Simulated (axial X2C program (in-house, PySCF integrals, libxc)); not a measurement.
**Low determinants of CnC⁺ at the PBE0 level, with spin–orbit coupling**

All values were computed with an axial X2C code built on PySCF integrals. Two-component (2c) means X2C with spin–orbit coupling and atomic mean-field two-electron Coulomb and Gaunt terms. Basis: Cn dyall-cv3z [14s16p12d8f4g], C dyall-v3z [7s6p2d1f] (cores contracted in-house); Gaussian nuclei, density fitting, unrestricted open shells. Masses: Cn 285 u (mass number), C 12.000 u.

Search at 1.889 Å (vertical energies from the lowest determinant):

```
ΔE (eV)    state  electrons beyond evenly filled partner blocks  electrons in ±ω = 1/2, 3/2, 5/2, 7/2
   0.00  Ω = 1/2                                        ω = 1/2                            63 34 16 4
   0.71  Ω = 3/2                                        ω = 3/2                            62 35 16 4
   3.66  Ω = 5/2                           2 × ω = 1/2, ω = 3/2                            62 35 16 4
   3.91  Ω = 5/2                                        ω = 5/2                            64 34 15 4
   3.96  Ω = 1/2                          2 × ω = -1/2, ω = 3/2                            62 35 16 4
   4.22  Ω = 7/2                     ω = -1/2, ω = 3/2, ω = 5/2                            63 35 15 4
   4.37  Ω = 3/2                     ω = 1/2, ω = -3/2, ω = 5/2                            63 35 15 4
```

Lowest determinant, Ω = 1/2 (⟨Sz⟩ = -0.39, ⟨Lz⟩ = 0.89 at PBE0): Re = 1.877 Å, ωe = 694.9 cm⁻¹.

The determinant in row 2 of the search, Ω = 3/2 (⟨Sz⟩ = 0.51, ⟨Lz⟩ = 0.99 at PBE0), was followed along the bond at PBE0; measured from the minimum of the lowest determinant it gives:

Te = 0.609 eV (4911 cm⁻¹), Re = 1.997 Å, ωe = 579.6 cm⁻¹.

Q: Compare the bond of the determinant in row 2 with that of the lowest one.

A: At PBE0 its Re is 0.120 Å longer and its force constant, which goes as ωe², is 0.70 times that of the lowest determinant. T0 ≈ Te + Δωe/2 = 4911 + (-58) = 4853 cm⁻¹.

The search compares states at one distance, so a state with another bond length can lie lower; it is not exhaustive and yields mostly the lowest determinant of each block pattern, so other components and higher states of one pattern are missing. These are energies of single determinants, not of spin-adapted states; PBE0 term energies can be off by some tenths of an eV, and the functional has no current term.

Time and hardware: 3 timed runs behind this (inputs of 2 atoms) took 19 to 83 s of wall time each, on one thread of Arm Neoverse V1. The hosts were shared with other jobs, which can slow a run.
